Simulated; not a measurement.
A set of 12 reactions (group exchange), with CCSD(T)/CBS values in kJ/mol:

```csv
reaction,ΔE
`OP[SiH2][SiH3]` + `[SiH3][GaH2]` → `OP[SiH2][GaH2]` + `[SiH3][SiH3]`,-37.5
`NC[SeH]` + `[OH][AlH][OH]` → `[OH][Al]([OH])[SeH]` + CH₃NH₂,-159.8
`CCBC(=O)O` + `BO` → `CCBBO` + `O=CO`,41.3
`[CH3][SnH2][F]` + `FC(F)(F)CI` → `[F][SnH2][C](F)(F)F` + `CCI`,54.7
`[CH3][Ge]([CH3])([Cl])[SeH]` + `CO/C=C/F` → `[CH3][Ge]([CH3])([F])[Cl]` + `CO/C=C\[SeH]`,-61.7
`BBr` + `C[SiH](N)Cl` → `BC[SiH](N)Cl` + HBr,72.8
`C=C=NB(C)C` + `CC=O` → `CB(C)C=O` + `C=C=NC`,172.2
`[SiH]O[SiH3]` + `C[SiH](O)F` → `O[SiH](F)C[SiH3]` + `O[SiH]`,91.5
`COC(=O)CC#N` + `[CH3][AlH2]` → `N#C[CH2][AlH2]` + `COC(C)=O`,-27.5
`C[SiH](S)[SeH]` + `CC(O)(F)F` → `CC(O)(F)[SeH]` + `C[SiH](F)S`,-50.9
`OC[SiH2]S` + `CS[SiH3]` → `[SiH3]S[SiH2]S` + `CCO`,-104.4
`CO[SiH](O)Br` + `C=O` → `CO[SiH](O)C=O` + HBr,121.8
```

Isolated molecules relaxed with PBE0-D4/def2-TZVP; ΔE leaves out vibrations. CBS: MP2 limit from def2 TZ/QZ plus the TZ coupled-cluster correction, frozen cores. This one scheme is used for every species. Double bonds are as drawn, so ΔE can hold a change between cis and trans. DFT in def2-TZVPP. Elements past krypton have def2 core potentials. For Br, Ga, Ge, I, Se, Sn outer-core shells are correlated without core-valence functions, which leaves a few kJ/mol of doubt a bond. Scalar relativity is left out up to krypton. Each species was taken in one conformer, which may not be the lowest. Close contacts that the SMILES don't draw, and that count in the energies: Ga···O 2.19 Å in `OP[SiH2][GaH2]`.

(1) Give the mean, mean absolute and largest difference (level minus CCSD(T)/CBS, kJ/mol) for: PBE-D4, PBE0-D4, ωB97X-V, ωB97M-V, PBE0, MP2/def2-TZVPP, SCS-MP2/def2-TZVPP, CCSD/def2-TZVPP, CCSD(T)/def2-TZVPP, HF/def2-QZVPP, MP2/def2-QZVPP, HF/CBS(def2), MP2/CBS(def2), CCSD/CBS(def2). (Best estimate.)

The largest T1 diagnostic in the set is 0.016, for `O=CO` (customary mark 0.02).

CCSD(T)/CBS is a level of theory with its own doubt, and the functionals carry their triple-zeta basis error, so these figures describe this set and don't rank the functionals.

## Answers

(1) The program gave:
```
             level  mean  mean absolute  largest
            PBE-D4  -0.7            6.8    -16.2
           PBE0-D4   0.6            5.1     15.3
           ωB97X-V   0.5            3.5      8.4
           ωB97M-V   0.7            2.7      6.4
              PBE0   0.9            5.1     14.4
    MP2/def2-TZVPP   0.4            3.2      7.0
SCS-MP2/def2-TZVPP   0.5            2.5     -7.6
   CCSD/def2-TZVPP   0.4            2.0      3.6
CCSD(T)/def2-TZVPP  -0.3            1.7     -4.7
     HF/def2-QZVPP   5.4            7.6     25.9
    MP2/def2-QZVPP   0.5            3.4      7.3
      HF/CBS(def2)   5.4            7.7     26.1
     MP2/CBS(def2)   0.6            3.7      9.1
    CCSD/CBS(def2)   0.7            1.4      3.6
```

Wall-clock times of runs on species here (2 to 14 atoms): PBE-D4/def2-TZVPP single point (47 runs), 0.4 to 14 s each on 2 to 4 threads, plus one NVIDIA H100 GPU for one of the runs; B97M-V/def2-TZVPP single point (33 runs), 1.1 to 34 s each on 2 to 4 threads, plus one NVIDIA H100 GPU for one of the runs; wB97M-V/def2-TZVPP single point (47 runs), 1.2 to 59 s each on 2 to 4 threads, plus one NVIDIA H100 GPU for one of the runs; MP2/def2-QZVPP single point (38 runs), 3.5 to 70 s each on 2 to 4 threads, plus one NVIDIA H100 GPU for 6 of the runs; CCSD(T)/def2-QZVPP single point (8 runs), 6.5 s to 8 min each on 2 to 4 threads; PBE0-D4/def2-TZVP vibrational analysis (32 runs), 3.5 s to 4.7 min each on 2 to 4 threads, plus one NVIDIA H100 GPU for 4 of the runs. They ran on various AMD EPYC, Arm Neoverse and Intel Xeon processors (where recorded). Some hosts and some GPUs were shared, so the times are rough. The program was a development build.
